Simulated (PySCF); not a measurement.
Consider 2-methoxypyridine, `COc1ccccn1` (C6H7NO). Coordinates in Å; atoms count from 1 in this order:
```
C    -2.5428    0.4302   -0.6830
O    -1.3857   -0.2091   -1.1744
C    -0.2809   -0.1445   -0.4230
C     0.8742   -0.7748   -0.9214
C     2.0222   -0.7132   -0.1520
C     1.9938   -0.0375    1.0746
C     0.7962    0.5463    1.4633
N    -0.3200    0.4957    0.7322
H    -3.3228    0.2668   -1.4371
H    -2.8555    0.0066    0.2838
H    -2.3744    1.5087   -0.5393
H     0.8358   -1.2860   -1.8842
H     2.9415   -1.1894   -0.5023
H     2.8795    0.0317    1.7083
H     0.7252    1.0860    2.4147
```

Computed at ωB97X-D3(BJ)/def2-TZVP // PBE0-D3(BJ)/def2-SVP with PySCF (density fitting, grid level 2). Zero-point and thermal terms (298.15 K, 1 bar) come from unscaled GFN2-xTB harmonic frequencies, with soft modes damped to free rotors in the entropy. These were taken at the GFN2-xTB minima.

Task: Rank these of its sites by proton affinity, highest first.
A. C4 (aromatic carbon)
B. O2 (ether oxygen)
C. N8 (pyridine-type nitrogen)

Result: C (940 kJ/mol), A (825 kJ/mol), B (787 kJ/mol).

Task: For C4 (aromatic carbon), what are ΔE (electronic) and ΔG(298 K) of removing the proton again?

Result: ΔE = 844 and ΔG = 796 kJ/mol, beside ΔH = 825 kJ/mol. The protonated species is `COC1=[N+]=CC=CC1`.

Task: Of those listed, which site of protonation is favoured in acetone (IEF-PCM), and by how much?

Result: N8 (pyridine-type nitrogen), by 120 kJ/mol over C4 (aromatic carbon); the gas phase favours the same one.

Run time: the PySCF run behind this (15 atoms in its input) took 6.1 min on one thread of Intel Xeon 6975P-C, with a peak memory of 1.7 GiB. The host was shared, so the time is rough.
